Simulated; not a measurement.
Ideal-gas functions of `Br[SiH2]C1=CN1` at 298.15 K and 1 bar, from a frequency run at PBE0-D4/def2-TZVP.

Molar mass 150.05 g/mol, point group C1 (symmetry number 1), electronic degeneracy 1, moments of inertia 80.255, 444.715, 492.792 u Å². Harmonic wavenumbers (cm⁻¹, unscaled): 63, 85, 180, 289, 427, 482, 580, 698, 713, 764, 833, 930, 952, 1096, 1144, 1353, 1860, 2255, 2266, 3302, 3363.

Use S(trans) = R[1.5 ln M + 2.5 ln T − 1.1517]; rotational temperatures θ = 24.2544 K / I; S(rot) = R[ln(√π/σ · √(T³/θAθBθC)) + 1.5]; for each mode x = 1.438777 ν̃/T, S = R[x/(eˣ − 1) − ln(1 − e⁻ˣ)] and H = RT x/(eˣ − 1); 1 cm⁻¹ = 0.0119627 kJ/mol; R = 8.31446 J/(mol·K).

Q: By hand: the entropy, in J/(mol·K).

A: Translation 171.4. Rotation: θ = 0.3022, 0.0545, 0.0492 K, giving 117.9. Vibration, mode by mode: 18.25, 15.78, 9.74, 6.19, 3.63, 2.95, 2.03, 1.29, 1.22, 1.00, 0.76, 0.52, 0.47, 0.27, 0.22, 0.09, 0.01, 0.00, 0.00, 0.00, 0.00, in all 64.4. Electronic 0.0. Sum 353.7 J/(mol·K).

Q: By hand: H − E and G − E in kJ/mol, counted from the electronic energy.

A: Zero-point energy ½ × 23635 × 0.0119627 = 141.4; thermal vibration 10.0; translation, rotation and pV give 4 RT = 9.9. H − E = 161.3 kJ/mol, and G − E = 161.3 − 298.15 × 353.7/1000 = 55.8 kJ/mol.

Vibration gives 18 % of the entropy, 34.0 J/(mol·K) of it from the modes under 150 cm⁻¹: soft modes count most, and the harmonic formula is weakest for them. The sum counts one conformer and one mirror image; others add a mixing term.

Wall times of runs on this molecule (9 atoms): PBE0-D4/def2-TZVP relaxation, 45 s; PBE0-D4/def2-TZVP vibrational analysis, 2.6 min. They ran on 4 threads of Arm Neoverse V1. The hosts were shared, and the program was a development build.
